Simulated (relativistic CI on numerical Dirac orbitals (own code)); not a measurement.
# Slater and spin-orbit integrals, At⁷⁸⁺

Calculated at this level of theory: Dirac-Coulomb-Breit CI, orbitals from a KLI potential per configuration, model QED (radiative potential, 1s self-energy scaled to tabulated hydrogen-like ionisation energies), unscaled Slater integrals (own radial code, finite nucleus).

Slater integrals F^k, G^k are unscaled and averaged over j, outside the closed core 1s2; ζ comes from projecting the Hamiltonian with its Breit term on Σ l·s of the shell.

- 2s²2p³: F^2(2p,2p) = 1.6534e+06, ζ(2p) = 1.4673e+07 cm⁻¹; <r>(2p) = 0.0561, <r^2>(2p) = 0.003866 (bohr units).
- 2s2p⁴: F^2(2p,2p) = 1.6522e+06, G^1(2s,2p) = 1.8135e+06, ζ(2p) = 1.4651e+07 cm⁻¹; <r>(2s) = 0.0619, <r^2>(2s) = 0.004589, <r>(2p) = 0.05614, <r^2>(2p) = 0.003871 (bohr units).
- 2p⁵: ζ(2p) = 1.463e+07 cm⁻¹; <r>(2p) = 0.0562, <r^2>(2p) = 0.00388 (bohr units).

Averages of the first 10 configurations, taken without configuration mixing, which lowers the lowest level and can move excited configurations by several eV; other configurations of the list can lie among them:

```tsv
Configuration	Parity	States	Average energy above the lowest level (eV)
2s²2p³	odd	20	2717.6
2s2p⁴	even	30	4997.7
2p⁵	odd	6	7352.8
2s²2p²3s	even	30	15241.7
2p⁴3s	even	30	19797.9
2s²2p²3p	odd	90	15912.4
2p⁴3p	odd	90	20453.0
2p⁴3d	even	150	20953.3
2s²2p²3d	even	150	16412.2
2s2p³3s	odd	80	17482.1
```

The run behind this needed 1 s of wall time on one thread (processor not recorded).
